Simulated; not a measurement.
Reactions of CH₉FSi₃, SMILES `FC[SiH]([SiH3])[SiH3]`.

Program: an electronic-structure code. Geometries: PBE0-D4/def2-TZVP. ΔE: electronic, gas phase. CCSD(T)/CBS adds triple-zeta CCSD(T) − MP2 to the extrapolated MP2 energy (def2 sets, frozen cores). This one scheme is used for every species. DFT in def2-TZVPP. B3LYP here is the variant with VWN-RPA as its local correlation; programs differ in this. One conformer a species, not always the lowest. Close contacts that the SMILES don't draw, and that count in the energies: Cl···Al 2.70 Å in `[NH2][AlH][CH2]Cl`.

```tsv
reaction	CCSD(T)/CBS(def2) (kJ/mol)
`FC[SiH]([SiH3])[SiH3]` → `[CH]F` + `[SiH3][SiH2][SiH3]`	375
`FC[SiH]([SiH3])[SiH3]` + `S[SiH2]Cl` → `FCS[SiH2]Cl` + `[SiH3][SiH2][SiH3]`	20
`FC[SiH]([SiH3])[SiH3]` + `[NH2][AlH][CH2]Cl` → `[NH2][AlH][CH]([SiH3])Cl` + `FC[SiH2][SiH3]`	?
`FC[SiH]([SiH3])[SiH3]` + HCl → `FC[SiH]([SiH3])Cl` + SiH₄	-91
`FC[SiH]([SiH3])[SiH3]` + H–F → `F[SiH]([SiH3])[SiH3]` + `CF`	?
`FC[SiH]([SiH3])[SiH3]` + `NBF` → `FBN[SiH3]` + `FC[SiH2][SiH3]`	-35
`FC[SiH]([SiH3])[SiH3]` + H₂ → `[SiH3][SiH2][SiH3]` + `CF`	-44
`FC[SiH]([SiH3])[SiH3]` + H₂ → `FC[SiH2][SiH3]` + SiH₄	-13
`FC[SiH]([SiH3])[SiH3]` + `C=N` → `C=NCF` + `[SiH3][SiH2][SiH3]`	-2
`FC[SiH]([SiH3])[SiH3]` → `C[SiH2][SiH2][SiH2]F`	?
```

Q: Fill in the missing values. (An estimate is asked.)

A: the program gave: `FC[SiH]([SiH3])[SiH3]` + `[NH2][AlH][CH2]Cl` → `[NH2][AlH][CH]([SiH3])Cl` + `FC[SiH2][SiH3]`: +4.0 kJ/mol; `FC[SiH]([SiH3])[SiH3]` + H–F → `F[SiH]([SiH3])[SiH3]` + `CF`: -131.3 kJ/mol; `FC[SiH]([SiH3])[SiH3]` → `C[SiH2][SiH2][SiH2]F`: -240.0 kJ/mol.

Largest T1 diagnostic: 0.018, for `[CH]F`.

Wall-clock times of runs on species here (2 to 14 atoms): PBE0-D4/def2-TZVPP single point (20 runs), 0.05 to 3.9 s each on 2 to 4 threads, plus one NVIDIA H100 GPU for 2 of the runs; PBE0-D4/def2-TZVP relaxation (20 runs), 0.15 to 39 s each on 2 to 4 threads, plus one NVIDIA H100 GPU for 2 of the runs. They ran on various AMD EPYC, Arm Neoverse and Intel Xeon processors (where recorded). Some hosts and some GPUs were shared with other jobs. The program was a development build.
